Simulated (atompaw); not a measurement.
Ru: PAW (atompaw) pseudisation with LDA (PW92), scalar-relativistic reference atom.

atompaw 4.2.0.5 was run on this input:

```
Ru 44
LDA-PW scalarrelativistic loggrid 1500 logderivrange -8 5 326
5 5 4 0 0 0
5 0 0.5
5 1 0
4 2 7
0 0 0
c
c
c
v
v
c
c
v
v
c
v
2
1.90 1.55 1.75 1.00
n
n
y
2.85
n
custom polynom vanderbiltortho besselshape
bessel
1.35
1.90
1.30
1.90
1.25
1.25
PWSCFOUT
UPFDX 0.0125d0 UPFXMIN -7.d0 UPFZMESH 44.d0
END
```

Command:

```bash
atompaw < Ru.input > Ru.log
```

Resulting log (summary file):

```
Completed calculations for Ru (AE)

 Exchange-correlation type: LDA, Perdew-Wang correlation

 Radial integration grid is logarithmic
 r0 =   1.9588811E-04 h =   8.6190767E-03   n =      1500 rmax =   8.0000000E+01

 Scalar relativistic calculation

 AEatom converged in  34 iterations
   nz     =  44.00
   delta  =       2.308773700977E-15

 All Electron Orbital energies:
  n  l      occupancy      energy
  1  0      2.0000000E+00 -1.6105104E+03
  2  0      2.0000000E+00 -2.3183766E+02
  3  0      2.0000000E+00 -4.1001023E+01
  4  0      2.0000000E+00 -5.8810981E+00
  5  0      5.0000000E-01 -5.5691114E-01
  2  1      6.0000000E+00 -2.0781207E+02
  3  1      6.0000000E+00 -3.3105919E+01
  4  1      6.0000000E+00 -3.6837556E+00
  5  1      0.0000000E+00 -2.6012600E-01
  3  2      1.0000000E+01 -2.0359908E+01
  4  2      7.0000000E+00 -6.5833359E-01

 Total energy
   Total                    :    -9052.33554796803037

 ---
 Completed calculations for Ru (SC)

 Exchange-correlation type: LDA, Perdew-Wang correlation

 Radial integration grid is logarithmic
 r0 =   1.9588811E-04 h =   8.6190767E-03   n =      1500 rmax =   8.0000000E+01

 Scalar relativistic calculation

 SCatom converged in   3 iterations
   nz     =  44.00
   delta  =       2.904998490600E-17

 Valence Electron Orbital energies:
  n  l      occupancy      energy
   4  0      2.0000000E+00 -5.8810981E+00
   5  0      5.0000000E-01 -5.5691114E-01
   4  1      6.0000000E+00 -3.6837556E+00
   5  1      0.0000000E+00 -2.6012600E-01
   4  2      7.0000000E+00 -6.5833359E-01

 Total energy
   Total                    :    -9052.33554797671422
   Valence                  :     -421.71416764510036

 PAW parameters:
       lmax =            2
         rc =    1.9152852868082577
        irc =         1067
   rc_shape =    1.5573493486475887
    rc_vloc =    1.7571033207280604
    rc_core =    1.0033484806414756
   Vloc: truncated form - Vps(r)=A.sin(qr)/r for r<rc
   Projector type: polynomial pseudization + Vanderbilt ortho.
   Bessel compensation charge shape zeroed at   1.5573E+00

 Number of basis functions     6
 No.   n  nodes  l      Energy         Cp coeff         Occ
  1    4    3    0   -0.5881098E+01  0.1502231E+00  0.2000000E+01
  2    5    4    0   -0.5569111E+00  0.2080954E+02  0.5000000E+00
  3    4    2    1   -0.3683756E+01  0.6003574E+00  0.6000000E+01
  4    5    3    1   -0.2601260E+00  0.5268032E+02  0.0000000E+00
  5    4    1    2   -0.6583336E+00 -0.9207218E+01  0.7000000E+01
  6  999    2    2    0.2850000E+01 -0.3387454E+01  0.0000000E+00

 Eigenvalues of overlap operator (in the basis of projectors):
    1        4.95465668E-01
    2        6.65788122E-01
    3        8.29850404E-01
    4        2.95968314E+01
    5        3.40878884E+01
    6        1.36363750E+03

 Orbital leakage outside PAW augmentation regions
   orb  is_core?  %out_of_sphere
   1 0    T           0.00
   2 0    T           0.00
   3 0    T           0.00
   4 0    F           1.77
   5 0    F          89.49
   2 1    T          -0.00
   3 1    T           0.00
   4 1    F           4.67
   5 1    F          96.41
   3 2    T           0.00
   4 2    F          30.48

 Summary of PAW energies
   Total valence energy     :   -421.71417318067392
   Smooth energy            :    179.58795460425540
   One center               :   -601.30212778492933
   Smooth kinetic           :     70.27034914565058
   Vloc energy              :     71.07647479325347
   Smooth exch-corr         :    -25.46246510422043
   One-center xc            :   -232.06881063094875
```

The run took about 3.5 s on one core of a shared server CPU.
